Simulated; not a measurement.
Consider the cleavage of the B–B bond: `CBBC` + `[SiH3]N[SiH3]` → `CBN([SiH3])[SiH3]` + `BC`.

Calculated with an electronic-structure code (gas phase, PBE0-D4/def2-TZVP geometries, no zero-point term in ΔE). CCSD(T)/CBS adds triple-zeta CCSD(T) − MP2 to the extrapolated MP2 energy (def2 sets, frozen cores). This one scheme is used for every species. DFT in def2-TZVPP. HSE06 is defined as in plane-wave codes. Each species was taken in one conformer, which may not be the lowest.

(1) Is it downhill or uphill in electronic energy at CCSD(T)/CBS, and by how much? (An estimate is asked.)

(2) What do these levels give: PBE-D4, HSE06-D4, r2SCAN0, HF/def2-SVP, HF/def2-QZVPP, SCS-MP2/def2-QZVPP? (An estimate is asked.)

Largest T1 diagnostic among the species: 0.012.

Answers

(1) The calculation gave: Downhill: ΔE = -1.36 eV.

(2) The calculation gave: PBE-D4 -1.24, HSE06-D4 -1.27, r2SCAN0 -1.29, HF/def2-SVP -1.36, HF/def2-QZVPP -1.28, SCS-MP2/def2-QZVPP -1.40 eV.

Leaving LDA and LC-ωPBE aside and taking each functional with its dispersion term where it has one, the values, not all of them listed here, spread over 0.15 eV, from BHLYP-D4 to B97M-V. LDA lies −0.13 eV from PBE without D4. From PBE to PBE0 (25 % exact exchange), in def2-TZVPP and without D4, ΔE moves by −0.04 eV. At CCSD(T), def2-SVP lies −0.13 eV from the extrapolated value and def2-TZVPP −0.03 eV.

Wall-clock times of runs on species here: PBE0-D4/def2-TZVP vibrational analysis (4 runs), 38 s to 3.5 min each. They ran on 2 threads of AMD EPYC 7R13 or Arm Neoverse V1 (where recorded), plus one NVIDIA H100 GPU for one of the runs. Some shared hosts and GPUs; development build.
